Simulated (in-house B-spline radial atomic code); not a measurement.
Successive ionisation energies of lawrencium; each step leads to the configuration of the next row (after the last: [Rn] 5f8). Dirac energy differences include first-order Breit, QED and recoil terms. NIST's values go from ground level to ground level; the uncertainty of those that are theory runs from under 0.1 % in few-electron ions to several per cent in heavy many-electron ones. Computed with an all-electron radial atomic-structure program (B-spline basis): Dirac-Hartree-Fock, average of the configuration, finite nuclei.

```json
{"ion": "Lr", "configuration": "[Rn] 5f14 7s2 7p1", "ionisation energy (eV)": "3.74", "tabulated value (eV)": "4.96", "tabulated kind": "measured", "computed minus tabulated (eV)": "-1.22", "highest orbital": "7p3/2", "largest mean radius (bohr)": "5.6002"}
{"ion": "Lr+", "configuration": "[Rn] 5f14 7s2", "ionisation energy (eV)": "13.09", "tabulated value (eV)": "14.54", "tabulated kind": "tabulated theory", "computed minus tabulated (eV)": "-1.45", "highest orbital": "7s1/2", "largest mean radius (bohr)": "3.3248"}
{"ion": "Lr2+", "configuration": "[Rn] 5f14 7s1", "ionisation energy (eV)": "?", "tabulated value (eV)": "?", "tabulated kind": "tabulated theory", "computed minus tabulated (eV)": "?", "highest orbital": "?", "largest mean radius (bohr)": "?"}
{"ion": "Lr3+", "configuration": "[Rn] 5f14", "ionisation energy (eV)": "?", "tabulated value (eV)": "?", "tabulated kind": "semi-empirical", "computed minus tabulated (eV)": "?", "highest orbital": "?", "largest mean radius (bohr)": "?"}
{"ion": "Lr4+", "configuration": "[Rn] 5f13", "ionisation energy (eV)": "61.20", "tabulated value (eV)": "56", "tabulated kind": "tabulated theory", "computed minus tabulated (eV)": "5.20", "highest orbital": "5f7/2", "largest mean radius (bohr)": "1.5068"}
{"ion": "Lr5+", "configuration": "[Rn] 5f12", "ionisation energy (eV)": "80.80", "tabulated value (eV)": "80", "tabulated kind": "tabulated theory", "computed minus tabulated (eV)": "0.80", "highest orbital": "5f7/2", "largest mean radius (bohr)": "1.4628"}
{"ion": "Lr6+", "configuration": "[Rn] 5f11", "ionisation energy (eV)": "101.41", "tabulated value (eV)": "96", "tabulated kind": "tabulated theory", "computed minus tabulated (eV)": "5.41", "highest orbital": "5f7/2", "largest mean radius (bohr)": "1.4231"}
{"ion": "Lr7+", "configuration": "[Rn] 5f10", "ionisation energy (eV)": "122.95", "tabulated value (eV)": "121", "tabulated kind": "tabulated theory", "computed minus tabulated (eV)": "1.95", "highest orbital": "6p3/2", "largest mean radius (bohr)": "1.3871"}
{"ion": "Lr8+", "configuration": "[Rn] 5f9", "ionisation energy (eV)": "145.34", "tabulated value (eV)": "143", "tabulated kind": "tabulated theory", "computed minus tabulated (eV)": "2.34", "highest orbital": "6p3/2", "largest mean radius (bohr)": "1.3542"}
```

Question: Fill in the row of Lr2+.

Answer: ionisation energy (eV): 20.58; tabulated value (eV): 21.8; computed minus tabulated (eV): -1.22; highest orbital: 7s1/2; largest mean radius (bohr): 3.1129.

Question: Fill in the row of Lr3+.

Answer: ionisation energy (eV): 42.72; tabulated value (eV): 43.6; computed minus tabulated (eV): -0.88; highest orbital: 5f7/2; largest mean radius (bohr): 1.556.

Question: Where is the largest jump?

Answer: From Lr to Lr+, by a factor of 3.50 (3.7428 to 13.086 eV); the highest orbital goes from 7p3/2 to 7s1/2.

Where a p, d or f electron is removed, the computed value is a mean over both j, so it misses the tabulated one by a part of the spin-orbit splitting; averaging over terms and missing correlation add to the gap, relatively most at low charge.

Time and hardware: 10 timed runs behind this took 1.5 to 3.3 s of wall time each (median 1.9 s), on one thread (processor not recorded).
